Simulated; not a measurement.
Neutral arsenic, 33 electrons, occupied as [Ar] 3d10 4s2 4p3.

Calculated with a radial shooting solver on a logarithmic mesh with Libxc functionals: scalar-relativistic Kohn-Sham, exchange-only B88, spin-polarised, spherical densities, point nucleus; open shells are filled with parallel spins first.

Energy parts (eV):
part                   energy
total              -61489.921
kinetic             62712.952
electron-nucleus  -148287.804
Hartree             26329.910
exchange            -2244.979

Orbitals (lengths in bohr, moments of r in powers of bohr; r(max) is where P^2 peaks):
| orbital | occ. | eigenvalue (eV) | <r^4> | <r^2> | r(max) |
|---|---|---|---|---|---|
| 1s up | 1 | -11721.18 | 0.00001999 | 0.002786 | 0.02973 |
| 1s down | 1 | -11721.07 | 0.00001998 | 0.002786 | 0.02973 |
| 2s up | 1 | -1485.636 | 0.004071 | 0.04849 | 0.1701 |
| 2s down | 1 | -1485.596 | 0.004071 | 0.04849 | 0.1701 |
| 2p up | 3 | -1302.801 | 0.002972 | 0.03845 | 0.1363 |
| 2p down | 3 | -1302.712 | 0.002972 | 0.03846 | 0.1363 |
| 3s up | 1 | -188.6917 | 0.2745 | 0.4131 | 0.5215 |
| 3s down | 1 | -188.5524 | 0.2734 | 0.4127 | 0.5216 |
| 3p up | 3 | -132.1804 | 0.3483 | 0.4487 | 0.5207 |
| 3p down | 3 | -132.0136 | 0.3451 | 0.4475 | 0.5208 |
| 3d up | 5 | -39.3234 | 0.8332 | 0.5907 | 0.4764 |
| 3d down | 5 | -39.0278 | 0.7778 | 0.5774 | 0.4762 |
| 4s up | 1 | -14.5601 | 31.88 | 4.379 | 1.627 |
| 4s down | 1 | -11.7352 | 32.13 | 4.325 | 1.592 |
| 4p up | 3 | -5.3432 | 111.7 | 7.720 | 1.994 |
| 4p down | 0 | -2.4702 | 197.9 | 9.368 | 1.974 |

The highest occupied level is 4p up at -5.343 eV. Summed over all electrons, <r^2> = 41.55 bohr^2, which gives a Langevin (diamagnetic) susceptibility term of -32.9 x 10^-6 cm^3/mol. The density falls to 0.001 e/bohr^3 at r = 4.39 bohr.

The run behind this took 0.17 s (wall time) on one thread (processor not recorded).
